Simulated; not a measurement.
System: Mn, charge 2, sextet.

Total energies in aug-cc-pwCVTZ-DK, 13 correlated electrons, 5 frozen orbitals. Open shells are spin-unrestricted; no spin-orbit coupling. The -DK rows use spin-free X2C, correlate 3s3p of the metal (1s2s2p frozen) and give its partners the cc-pVXZ-DK valence sets. The high-spin 3d⁵ ion is a ⁶S term, which a single determinant can represent.

| method | program | energy (Eh) | minus CCSDT(Q) (mEh) |
|---|---|---|---|
| HF | unnamed code | -1156.62015 | 481.70 |
| MP2 | unnamed code | -1157.09594 | 5.91 |
| CCSD | unnamed code | -1157.09257 | 9.29 |
| CCSD(T) | unnamed code | -1157.10187 | -0.02 |
| CCSDT(Q) | unnamed code | -1157.10185 | 0.00 |

The program is a quantum-chemistry and plane-wave code.
